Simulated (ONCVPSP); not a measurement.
## In (Z = 49): ONCV pseudisation with LDA (Perdew-Zunger), scalar-relativistic reference atom.

ONCVPSP 4.0.1 was run on this input:

```
# ATOM AND REFERENCE CONFIGURATION
# atsym  z   nc   nv     iexc    psfile
  In 49.00    8    3        3      upf
#
#   n    l    f
    1    0    2.00
    2    0    2.00
    2    1    6.00
    3    0    2.00
    3    1    6.00
    3    2   10.00
    4    0    2.00
    4    1    6.00
    4    2   10.00
    5    0    2.00
    5    1    1.00
#
# PSEUDOPOTENTIAL AND OPTIMIZATION
# lmax
    2
#
#   l,   rc,      ep,       ncon, nbas, qcut
    0    2.25    0.00    3    7    3.10
    1    2.75    0.00    3    7    3.30
    2    1.30    0.00    4    8   11.00
#
# LOCAL POTENTIAL
# lloc, lpopt,  rc(5),   dvloc0
    4    5    1.20    2.00
#
# VANDERBILT-KLEINMAN-BYLANDER PROJECTORs
# l, nproj, debl
    0    1    3.40
    1    2    1.80
    2    2    3.70
#
# MODEL CORE CHARGE
# icmod, fcfact, rcfact
    1    0.15    0.00
#
# LOG DERIVATIVE ANALYSIS
# epsh1, epsh2, depsh
   -2.00    5.00    0.02
#
# OUTPUT GRID
# rlmax, drl
    6.00    0.01
#
# TEST CONFIGURATIONS
# ncnf
    4
# nvcnf
#   n    l    f
    3
    4    2   10.00
    5    0    2.00
    5    1    0.00
#
    3
    4    2   10.00
    5    0    1.00
    5    1    0.00
#
    3
    4    2   10.00
    5    0    0.00
    5    1    0.00
#
    3
    4    2   10.00
    5    0    1.00
    5    1    2.00
#
```

Command:

```bash
oncvpsp.x < In.dat > In.out
```

Output (shortened: citation, most of the input echo, consistency checks and plot data are left out):

```
ONCVPSP  (Optimized Norm-Conservinng Vanderbilt PSeudopotential)
scalar-relativistic version 4.0.1

#   n    l    f        energy (Ha)
    1    0    2.00    -1.0187340E+03
    2    0    2.00    -1.5256767E+02
    2    1    6.00    -1.3702337E+02
    3    0    2.00    -2.8931454E+01
    3    1    6.00    -2.3840750E+01
    3    2   10.00    -1.5912941E+01
    4    0    2.00    -4.3901324E+00
    4    1    6.00    -2.8681265E+00
    4    2   10.00    -6.8762377E-01
    5    0    2.00    -3.1187459E-01
    5    1    1.00    -9.9333774E-02

Reference configufation results
  iterations    23
  all-electron total energy (Ha)   -5.87644588D+03

Begin loop to  construct optimized pseudo wave functions
and semi-local pseudopoentials for all angular momenta

Calculating optimized projector #   1

 for l=   0

    Fraction of norm inside rc  0.405491
    Optimizing pswf for qcut=   3.10 a_B^-1,  ecut=   4.82 Ha
    Residual kinetic energy error=  8.18D-04 Ha

    Energy error per electron        Cutoff
         Ha          eV             Ha
         0.01000     0.27211        3.11
         0.00100     0.02721        4.87
         0.00010     0.00272       22.75
         0.00001     0.00027       39.22

   Wellstate for l =  1  n =  7
     eigenvalue =   1.7007
     asymptotic potential =   2.2007
     half-point radius =  4.8741

Calculating optimized projector #   1

 for l=   1

    Fraction of norm inside rc  0.307208
    Optimizing pswf for qcut=   3.31 a_B^-1,  ecut=   5.47 Ha
    Residual kinetic energy error=  3.57D-05 Ha

    Energy error per electron        Cutoff
         Ha          eV             Ha
         0.01000     0.27211        0.94
         0.00100     0.02721        2.94
         0.00010     0.00272        4.88
         0.00001     0.00027       14.09

Calculating optimized projector #   2

 for l=   1

    Fraction of norm inside rc  0.173254
    Optimizing pswf for qcut=   3.31 a_B^-1,  ecut=   5.47 Ha
    Residual kinetic energy error=  1.89D-03 Ha

    Energy error per electron        Cutoff
         Ha          eV             Ha
         0.01000     0.27211        4.61
         0.00100     0.02721        5.84
         0.00010     0.00272       20.67
         0.00001     0.00027       30.33

   Wellstate for l =  2  n =  6
     eigenvalue =   3.0124
     asymptotic potential =   3.5124
     half-point radius =  2.9270

Calculating optimized projector #   1

 for l=   2

    Fraction of norm inside rc  0.663535
    Optimizing pswf for qcut=  10.99 a_B^-1,  ecut=  60.38 Ha
    Residual kinetic energy error=  9.98D-07 Ha

    Energy error per electron        Cutoff
         Ha          eV             Ha
         0.01000     0.27211       32.36
         0.00100     0.02721       41.51
         0.00010     0.00272       48.76
         0.00001     0.00027       54.74

Calculating optimized projector #   2

 for l=   2

    Fraction of norm inside rc  0.070712
    Optimizing pswf for qcut=  10.99 a_B^-1,  ecut=  60.38 Ha
    Residual kinetic energy error=  1.58D-06 Ha

    Energy error per electron        Cutoff
         Ha          eV             Ha
         0.01000     0.27211       30.83
         0.00100     0.02721       40.85
         0.00010     0.00272       48.96
         0.00001     0.00027       55.49

Construct Vanderbilt / Kleinmman-Bylander projectors

B matrix Hermiticity error, ll=   1
   1   2   -6.7470E-05

  Orthonormal projector coefficients  5.0170E+00  4.5671E-01

B matrix Hermiticity error, ll=   2
   1   2   -5.2649E-04

  Orthonormal projector coefficients -2.2527E+00 -6.4174E-01

Model core correction analysis
  based on d2Exc/dn_idn_j

d2excae - all-electron derivatives

   -2.025860D-02   -6.450815D-03   -2.628471D-03
   -6.450382D-03   -1.563985D-02   -8.395938D-03
   -2.628401D-03   -8.396945D-03   -4.861006D-03

d2excps - pseudofunction derivatives with no core correction

   -3.342494D-02   -8.022692D-03   -3.143577D-03
   -8.022624D-03   -1.621167D-02   -8.649246D-03
   -3.143444D-03   -8.650241D-03   -4.928980D-03

rms 2nd derivative error    4.463254E-03

Polynomial model core charge

d2excps - pseudofunction derivatives with core correction

   -2.647803D-02   -7.069900D-03   -2.831448D-03
   -7.069497D-03   -1.554529D-02   -8.377689D-03
   -2.831390D-03   -8.378692D-03   -4.812289D-03

rms 2nd derivative error    2.096087E-03

Pseudoatom total energy  -57.271434

Diagnostic tests using Vanderbilt-Kleinman-Bylander pseudopotentials
  1 or more projectors used as specified by nproj input data

   l    rcore       rmatch      e in        delta e   norm test  slope test

   0   2.2533065   2.3217217  -0.3118746   0.0000332   1.0000221   1.0006273

   1   2.7615417   2.8453881  -0.0993338   0.0000098   1.0000405   1.0088264
   1   2.7615417   2.8453881   1.7006662   0.0000569   0.9999816   0.9999816

   2   1.3073866   1.3470817  -0.6876238  -0.0000300   1.0001408   1.0001343
   2   1.3073866   1.3470817   3.0123762  -0.0000031   1.0004694   1.0004694

 Testing for bound ghosts
   n   l    E NL Schr. Eq   E Basis Diag.   E Cutoff

       0                       -4.686112     24.65  WARNING - GHOST(-)
   1   0       -0.311841       -0.309800     24.65

   2   1       -0.099324       -0.094580     28.94

   3   2       -0.687654       -0.685211    201.57

 Testing for highly-localized positive-energy ghosts
       l    <radius>/rc     E Basis Diag.   E Cutoff

       1        0.280710        1.352716     28.94  WARNING - GHOST(+)

Test configuration 0

   n   l     f        eae           eps        diff
   1   0  2.0000-1018.73400488
   2   0  2.0000 -152.56766628
   2   1  6.0000 -137.02337375
   3   0  2.0000  -28.93145366
   3   1  6.0000  -23.84075009
   3   2 10.0000  -15.91294082
   4   0  2.0000   -4.39013242
   4   1  6.0000   -2.86812653
   4   2 10.0000   -0.68762377   -0.68765378   -3.00D-05
   5   0  2.0000   -0.31187459   -0.31184140    3.32D-05
   5   1  1.0000   -0.09933377   -0.09932402    9.75D-06

    Total energies and differences
      AE_ref= -5.87644588D+03  AE_tst= -5.87644588D+03  dif=  0.00D+00
      PS_ref= -5.72714338D+01  PS_tst= -5.72714338D+01  dif= -6.39D-14
      PSP excitation error=  6.39D-14

Test configuration 1

   n   l     f        eae           eps        diff
   1   0  2.0000-1019.01354268
   2   0  2.0000 -152.84560382
   2   1  6.0000 -137.30151117
   3   0  2.0000  -29.20926530
   3   1  6.0000  -24.11857741
   3   2 10.0000  -16.19068006
   4   0  2.0000   -4.66806934
   4   1  6.0000   -3.14616849
   4   2 10.0000   -0.96475373   -0.96361775    1.14D-03
   5   0  2.0000   -0.56255702   -0.56264837   -9.13D-05

    Total energies and differences
      AE_ref= -5.87644588D+03  AE_tst= -5.87624028D+03  dif=  2.06D-01
      PS_ref= -5.72714338D+01  PS_tst= -5.70657555D+01  dif=  2.06D-01
      PSP excitation error= -8.51D-05

Test configuration 2

   n   l     f        eae           eps        diff
   1   0  2.0000-1019.40910127
   2   0  2.0000 -153.23644526
   2   1  6.0000 -137.69264649
   3   0  2.0000  -29.60060977
   3   1  6.0000  -24.50990945
   3   2 10.0000  -16.58170654
   4   0  2.0000   -5.05926656
   4   1  6.0000   -3.53717260
   4   2 10.0000   -1.35073203   -1.34846708    2.26D-03
   5   0  1.0000   -0.88666520   -0.88758282   -9.18D-04

    Total energies and differences
      AE_ref= -5.87644588D+03  AE_tst= -5.87551776D+03  dif=  9.28D-01
      PS_ref= -5.72714338D+01  PS_tst= -5.63426973D+01  dif=  9.29D-01
      PSP excitation error= -6.20D-04

Test configuration 3

psatom: WARNING lschvkbb convergence error n,l,iter=   2   1   5
ea(ii),et,emin,emax -1.177296E-01 -1.295026E-01 -1.295026E-01 -1.295026E-01
run_config: WARNING for fully non-local PS atom, stg. 1
 WARNING no output for configuration 4

Test configuration 4

   n   l     f        eae           eps        diff
   1   0  2.0000-1018.79521950
   2   0  2.0000 -152.62751096
   2   1  6.0000 -137.08317075
   3   0  2.0000  -28.99208003
   3   1  6.0000  -23.90134660
   3   2 10.0000  -15.97339508
   4   0  2.0000   -4.45125016
   4   1  6.0000   -2.92915743
   4   2 10.0000   -0.74643421   -0.74651791   -8.37D-05
   5   0  1.0000   -0.34849947   -0.34847937    2.01D-05
   5   1  2.0000   -0.12478750   -0.12475947    2.80D-05

    Total energies and differences
      AE_ref= -5.87644588D+03  AE_tst= -5.87622766D+03  dif=  2.18D-01
      PS_ref= -5.72714338D+01  PS_tst= -5.70532071D+01  dif=  2.18D-01
      PSP excitation error= -9.93D-06
```

Note: ghosts flagged at negative energy: s at -127.5 eV; GHOST(+) flagged for p at 36.8 eV. A true bound ghost makes a file unfit for plane-wave use.

The run took about 3.2 s on one core of a shared server CPU.
